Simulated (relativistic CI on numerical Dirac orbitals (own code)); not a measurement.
## Slater and spin-orbit integrals, Mc⁶⁷⁺

Computed by Dirac-Coulomb-Breit CI, orbitals from a KLI potential per configuration, a model potential for QED, unscaled Slater integrals (own radial code, finite nucleus).

Slater integrals F^k, G^k are unscaled and averaged over j, outside the closed core [Ar] 3d10; ζ comes from projecting the Hamiltonian with its Breit term on Σ l·s of the shell.

- 4s2.4p6.4d10.4f2: F^2(4f,4f) = 501810, F^4(4f,4f) = 330490, F^6(4f,4f) = 242850, ζ(4f) = 121710 cm⁻¹; <r>(4f) = 0.214, <r^2>(4f) = 0.05174 (bohr units).
- 4s2.4p6.4d9.4f3: ζ(4d) = 538330, F^2(4f,4f) = 501230, F^4(4f,4f) = 330090, F^6(4f,4f) = 242540, F^2(4d,4f) = 429310, F^4(4d,4f) = 277610, G^1(4d,4f) = 413350, G^3(4d,4f) = 292420, G^5(4d,4f) = 217110, ζ(4f) = 121110 cm⁻¹; <r>(4d) = 0.2338, <r^2>(4d) = 0.06272, <r>(4f) = 0.2142, <r^2>(4f) = 0.05184 (bohr units).
- 4s2.4p6.4d10.4f.5s: ζ(4f) = 123010, G^3(4f,5s) = 70113 cm⁻¹; <r>(4f) = 0.2132, <r^2>(4f) = 0.05133, <r>(5s) = 0.3661, <r^2>(5s) = 0.1503 (bohr units).

Averages of the first 10 configurations, taken without configuration mixing, which lowers the lowest level and can move excited configurations by several eV; other configurations of the list can lie among them:

```json
{"Configuration": "4s2.4p6.4d10.4f2", "Parity": "even", "States": "91", "Average energy above the lowest level (eV)": "66.4"}
{"Configuration": "4s2.4p6.4d9.4f3", "Parity": "odd", "States": "3640", "Average energy above the lowest level (eV)": "589.8"}
{"Configuration": "4s2.4p6.4d10.4f.5s", "Parity": "odd", "States": "28", "Average energy above the lowest level (eV)": "865.1"}
{"Configuration": "4s2.4p5.4d10.4f3", "Parity": "even", "States": "2184", "Average energy above the lowest level (eV)": "1407.3"}
{"Configuration": "4s2.4p6.4d10.5s2", "Parity": "even", "States": "1", "Average energy above the lowest level (eV)": "1684.7"}
{"Configuration": "4s2.4p6.4d10.4f.5p", "Parity": "even", "States": "84", "Average energy above the lowest level (eV)": "1265.1"}
{"Configuration": "4s2.4p6.4d9.4f2.5s", "Parity": "even", "States": "1820", "Average energy above the lowest level (eV)": "1382.7"}
{"Configuration": "4s.4p6.4d10.4f3", "Parity": "odd", "States": "728", "Average energy above the lowest level (eV)": "2329.5"}
{"Configuration": "4s2.4p6.4d10.5s.5p", "Parity": "odd", "States": "12", "Average energy above the lowest level (eV)": "2079.7"}
{"Configuration": "4s2.4p6.4d10.4f.5d", "Parity": "odd", "States": "140", "Average energy above the lowest level (eV)": "1625.4"}
```

The calculation behind this took 1.3 s on one thread (processor not recorded).
